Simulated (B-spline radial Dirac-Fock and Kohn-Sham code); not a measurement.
# Magnetic form factor of the 4d shell of Ds⁶⁸⁺

System: darmstadtium as Ds⁶⁸⁺ in the configuration 1s2 2s2 2p6 3s2 3p6 3d10 4s2 4p6 4d6 (predicted ground configuration).

Model: Dirac-Fock densities. Program: a radial atomic solver. ⟨j_K⟩ is the integral of the 4d radial density with the spherical Bessel function j_K(4πsr), s = sin θ/λ.

```
s (Å⁻¹)    ⟨j0⟩    ⟨j2⟩    ⟨j4⟩
      0  1.0000  0.0000  0.0000
   0.07  0.9976  0.0010  0.0000
   0.08  0.9968  0.0013  0.0000
   0.09  0.9960  0.0016  0.0000
   0.11  0.9940  0.0024  0.0000
   0.13  0.9917  0.0033  0.0000
   0.16  0.9874  0.0050  0.0000
   0.18  0.9841  0.0063  0.0000
   0.22  0.9763  0.0094  0.0000
   0.26  0.9670  0.0131  0.0001
   0.31  0.9534  0.0185  0.0001
   0.37  0.9342  0.0260  0.0002
   0.44  0.9081  0.0361  0.0005
   0.52  0.8738  0.0492  0.0009
   0.62  0.8248  0.0676  0.0018
   0.73  0.7647  0.0895  0.0034
   0.87  0.6811  0.1186  0.0064
   1.03  0.5802  0.1513  0.0117
   1.23  0.4536  0.1876  0.0213
   1.46  0.3181  0.2184  0.0362
```

Radial moments of the shell: ⟨r²⟩ = 0.06715, ⟨r⁴⟩ = 0.006584, ⟨r⁶⟩ = 0.0008412 in powers of bohr.

Values without a named source are computed, but for edge energies of neutral atoms, which are taken from tables.
